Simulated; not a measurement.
Compare A (`CC1=CC(=O)OC1=O`) with its isomer B (`O=C(O)c1ccco1`).

Program: an electronic-structure code. Geometries: PBE0-D4/def2-TZVP. ΔE: electronic, gas phase. CBS: MP2 limit from def2 TZ/QZ plus the TZ coupled-cluster correction, frozen cores. Functionals use def2-TZVPP. One conformer a species, not always the lowest.

Which is lower in electronic energy at CCSD(T)/CBS, and by how much? (Estimate.)

Computed: A, by 37.4 kJ/mol.

Give E(B) − E(A) in kJ/mol with B2PLYP, LDA (SPW92), CCSD/def2-TZVPP, CCSD(T)/def2-SVP, BLYP-D4, HF/def2-TZVPP, MP2/def2-TZVPP. (Best estimate.)

Computed: B2PLYP 36.9, LDA (SPW92) 14.8, CCSD/def2-TZVPP 45.8, CCSD(T)/def2-SVP 43.9, BLYP-D4 38.7, HF/def2-TZVPP 65.9, MP2/def2-TZVPP 27.4. None reverses the order clearly.

Does the order hold for the free energy at 298.15 K (harmonic terms from PBE0-D4)? (Estimate.)

Computed: Yes: G(B) − G(A) = +43.1 kJ/mol, for one conformer each.

Largest T1 diagnostic: 0.016.

From BLYP to BHLYP (50 % exact exchange), in def2-TZVPP and without D4, E(B) − E(A) moves by +3.7 kJ/mol. At CCSD(T), def2-SVP lies +6.5 kJ/mol from the extrapolated value and def2-TZVPP +4.8 kJ/mol.

Wall times of runs on species here (12 atoms): PBE0-D4/def2-TZVPP single point (2 runs), 3 to 8.5 s each; PBE0-D4/def2-TZVP vibrational analysis (2 runs), 1.7 to 2.1 min each. They ran on one NVIDIA H100 GPU, with 2 threads of AMD EPYC 7R13. The hosts and some GPUs were shared, so the times are rough. The program was a development build.
